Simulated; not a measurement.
Values are calculated unless marked as measured or tabulated.
Cs I, 55 electrons, occupied as [Kr] 4d10 5s1.5 5p6 6s1 6p0.5 (fractional occupations, a model configuration). Level of theory: scalar-relativistic Kohn-Sham, exchange-only LDA, spin-unpolarised, spherical densities, finite nucleus; Fermi nuclear charge, rms radius 4.8041 fm (a radial shooting solver on a logarithmic mesh with Libxc functionals).

Unscreened Slater integrals over Kohn-Sham orbitals (cm^-1). Empty in this configuration: 5d.

\begin{tabular}{lr}
integral & value \\ \hline
F0(6p,6p) & 26031 \\
F2(6p,6p) & 13725 \\
F0(6p,6s) & 30089 \\
G1(6p,6s) & 16836 \\
F0(6p,5p) & 33855 \\
F2(6p,5p) & 5767.5 \\
G0(6p,5p) & 1014.3 \\
G2(6p,5p) & 1314.0 \\
F0(6p,5s) & 34171 \\
G1(6p,5s) & 1641.2 \\
F0(6p,5d) & 30866 \\
F2(6p,5d) & 11975 \\
G1(6p,5d) & 11182 \\
G3(6p,5d) & 7210.5 \\
F0(6s,6s) & 37751 \\
F0(6s,5p) & 47586 \\
G1(6s,5p) & 3478.2 \\
F0(6s,5s) & 48316 \\
G0(6s,5s) & 1772.3 \\
F0(6s,5d) & 40160 \\
G2(6s,5d) & 15998 \\
F0(5p,5p) & 96583 \\
F2(5p,5p) & 51663 \\
F0(5p,5s) & 104310 \\
G1(5p,5s) & 68880 \\
F0(5p,5d) & 58483 \\
F2(5p,5d) & 22468 \\
G1(5p,5d) & 23113 \\
G3(5p,5d) & 13978 \\
F0(5s,5s) & 114730 \\
F0(5s,5d) & 60045 \\
G2(5s,5d) & 12573 \\
F0(5d,5d) & 44772 \\
F2(5d,5d) & 21050 \\
F4(5d,5d) & 13244 \\
\end{tabular}

Derived for the open shells (J is the average intra-shell exchange parameter used in DFT+U). 6p: J = F2/5 = 2745 cm^-1.

The calculation behind this took 0.17 s of wall time on one thread (processor not recorded).
